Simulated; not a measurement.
The numbers below are computed, except where a source is named.
The lanthanum ion La2+, 55 electrons, occupied as [Xe] 5d1. Code: a radial shooting solver on a logarithmic mesh with Libxc functionals. Model: Dirac Kohn-Sham, PBE, spin-unpolarised, spherical densities, finite nucleus; open shells are shared between the two j in proportion to 2j + 1; Fermi nuclear charge, rms radius 4.855 fm.

Normalised radial functions P(r) = r R(r) (large component), r in bohr:

r,5p1/2
0.001362,0.0026
0.002115,0.0046
0.003258,0.0083
0.005058,0.0156
0.007854,0.0296
0.01219,0.0553
0.01878,0.0974
0.02917,0.1566
0.04529,0.2059
0.07032,0.1721
0.1083,-0.0189
0.1682,-0.2729
0.2611,-0.1955
0.4055,0.3024
0.6245,0.3838
0.9697,-0.3693
1.506,-0.8855
2.338,-0.5631
3.601,-0.1372
5.592,-0.0095
8.682,-0.0001

5p1/2: eigenvalue -36.667 eV, 3 radial nodes at r = 0.105, 0.316, 0.806 bohr, <r> = 1.74 bohr, 90 % of the charge inside 2.52 bohr.

The calculation behind this needed 0.12 s of wall time on one thread (processor not recorded).
